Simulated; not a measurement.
Species: Ar3+. Configuration: [Ne] 3s2 3p(1/2: 1, 3/2: 2). Method: Dirac Kohn-Sham, PBE, spin-unpolarised, spherical densities, finite nucleus; Fermi nuclear charge, rms radius 3.4274 fm; computed with a radial shooting solver on a logarithmic mesh with Libxc functionals.

Unscreened Slater integrals over Kohn-Sham orbitals (cm^-1). Large and small components are both included.

F0(3p3/2,3p3/2): 141520
F2(3p3/2,3p3/2): 72051
F0(3p3/2,3p1/2): 141810
G2(3p3/2,3p1/2): 72174
F0(3p3/2,3s1/2): 146910
G1(3p3/2,3s1/2): 98304
F0(3p3/2,2p3/2): 191430
F2(3p3/2,2p3/2): 35981
G0(3p3/2,2p3/2): 14524
G2(3p3/2,2p3/2): 14754
F0(3p1/2,3p1/2): 142100
F0(3p1/2,3s1/2): 147240
G1(3p1/2,3s1/2): 98558
F0(3p1/2,2p3/2): 192140
G2(3p1/2,2p3/2): 14753
F0(3s1/2,3s1/2): 153030
F0(3s1/2,2p3/2): 202600
G1(3s1/2,2p3/2): 16284
F0(2p3/2,2p3/2): 534300
F2(2p3/2,2p3/2): 248770

Timing: the run behind this took 0.1 s on one thread (processor not recorded).
